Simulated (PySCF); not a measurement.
# Ga(OMe2)Cl3: 4 charge schemes on one density

Species: Ga(OMe2)Cl3, C₂H₆Cl₃GaO.
Cartesian coordinates in Å at the PBE0-D3(BJ)/def2-SVP level; atoms count from 1:
```xyz
13
C2H6Cl3GaO angstrom
Ga     0.2100   -0.3532   -1.8304
O      0.1700   -0.2926    0.2079
C     -1.0946   -0.5161    0.8278
C      0.9537    0.7231    0.8295
H     -1.5633   -1.3555    0.3006
H     -1.7242    0.3835    0.7421
H     -0.9338   -0.7761    1.8841
H      0.4432    1.6962    0.7549
H      1.1190    0.4529    1.8826
H      1.9106    0.7575    0.2954
Cl     2.3301   -0.2924   -2.2021
Cl    -0.8945    1.4651   -2.1889
Cl    -0.8459   -2.1922   -2.1917
```

Density: PBE0/pcSseg-1 (pcSseg-2 on Ga) (PySCF); schemes: Mulliken, IAO, Hirshfeld and ESP-fitted. Geometry: PBE0-D3(BJ)/def2-SVP; no solvent, vibrations or thermal averaging. The calculation is non-relativistic, for gallium too.

Atoms with like bonding are taken together and averaged. Do the Mulliken, IAO, Hirshfeld and ESP-fitted schemes agree on where the charge is lowest?

The schemes don't all agree: Mulliken O2 (-0.599); IAO Cl11/Cl12/Cl13 (-0.336); Hirshfeld Cl11/Cl12/Cl13 (-0.210); ESP-fitted C3/C4 (-0.243).

At which atom do the 4 schemes differ most?

At O2: from -0.599 (Mulliken) to -0.063 e (Hirshfeld), 0.536 e apart.

Tabulate the Mulliken, IAO, Hirshfeld and ESP-fitted charges.

In e; atoms taken as equivalent share a row and are averaged (×n: the atom named and its like, n in all):

```tsv
atom	environment	Mulliken	IAO	Hirshfeld	ESP-fitted
Ga1	gallium bonded to 3 Cl and O	+0.550	+0.762	+0.411	+0.420
O2	oxygen bonded to 2 C and Ga	-0.599	-0.311	-0.063	-0.129
C3/C4	carbon bonded to O and 3 H	-0.040	-0.208	-0.021	-0.243
H5 (×6)	hydrogen on C3	+0.149	+0.162	+0.054	+0.147
Cl11/Cl12/Cl13	chlorine bonded to Ga	-0.255	-0.336	-0.210	-0.229
```

Mean size of the charges over all atoms: IAO 0.267 e, Mulliken 0.222 e, ESP-fitted 0.200 e, Hirshfeld 0.113 e. Each set sums to the total charge, 0, to within 0.001 e. The Hirshfeld scheme divides the density at each point in proportion to the densities of the neutral, spherically averaged free atoms.

Some averages cover members that differ in this geometry: H5 (×6), Mulliken +0.138 to +0.171; H5 (×6), IAO +0.152 to +0.180 e.

How closely do the schemes follow one another over all atoms?

Correlation coefficient and root-mean-square difference: IAO with ESP-fitted 0.96, 0.121 e; IAO with Hirshfeld 0.95, 0.170 e; Mulliken with IAO 0.92, 0.126 e; Hirshfeld with ESP-fitted 0.87, 0.110 e; Mulliken with Hirshfeld 0.84, 0.169 e; Mulliken with ESP-fitted 0.82, 0.158 e.

Sum the charges by element, for elements with more than one atom.

| element | atoms | Mulliken | IAO | Hirshfeld | ESP-fitted |
| --- | --- | --- | --- | --- | --- |
| C | 2 | -0.081 | -0.416 | -0.042 | -0.485 |
| H | 6 | +0.894 | +0.973 | +0.324 | +0.882 |
| Cl | 3 | -0.764 | -1.009 | -0.630 | -0.688 |

The PBE0/pcSseg-1 Ga:pcSseg-2 NMR shielding run behind this (13 atoms in its input) took 47 s on one thread of Arm Neoverse V1, with a peak memory of 1.2 GiB. The host was shared with other jobs.
